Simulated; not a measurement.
Values are calculated unless marked as measured or tabulated.
Species: the hassium ion Hs4+. Configuration: [Rn] 5f14 6d4. Code: a radial shooting solver on a logarithmic mesh with Libxc functionals. Model: scalar-relativistic Kohn-Sham, XLYP, spin-polarised, spherical densities, finite nucleus; open shells are filled with parallel spins first (spin-orbit coupling, left out, can overturn this in heavy ions); Fermi nuclear charge, rms radius 5.97 fm (estimated from 0.836 A^(1/3) + 0.57 fm).

Normalised radial functions P(r) = r R(r), r in bohr:

```
   r/bohr * 6p down, o 5f up, + 6d down (the largest magnitude, 1.23, reaches the edge; | marks zero, & curves that meet)
 0.001168                             &
 0.001583                             &
 0.002146                             &
 0.002908                             &*
 0.003973                             &*
 0.005384                             &*
 0.007297                             & *
 0.009889                             &  *
   0.0134                             &   *
  0.01831                             o+   *
  0.02481                             o+   *
  0.03363                             |o+ *
  0.04558                             |&  +
  0.06227                         *   |  o+
  0.08439                       *     |   + o
   0.1144                         *   |+         o
    0.155                          +  |   *          o
   0.2101                       +     |        *    o
    0.287                          +  | *  o
   0.3889                   &         |    +
   0.5271     o            *          |        +
   0.7144  o                          |  + *
    0.976        o          +         |                    *
    1.323           +      o          |                     *
    1.793           +            o    |            *
    2.429                 +          o|    *
    3.293                        +    o*
    4.498                            +&
    6.096                             &
```

6p down: eigenvalue -88.011 eV, 4 radial nodes at r = 0.0477, 0.135, 0.304, 0.658 bohr, <r> = 1.27 bohr, 90 % of the charge inside 1.81 bohr. 5f up: eigenvalue -85.866 eV, 1 radial node at r = 0.321 bohr, <r> = 0.801 bohr, 90 % of the charge inside 1.22 bohr. 6d down (empty): eigenvalue -42.807 eV, 3 radial nodes at r = 0.124, 0.319, 0.764 bohr, <r> = 1.78 bohr, 90 % of the charge inside 2.63 bohr.

The calculation behind this took 0.38 s of wall time on one thread (processor not recorded).
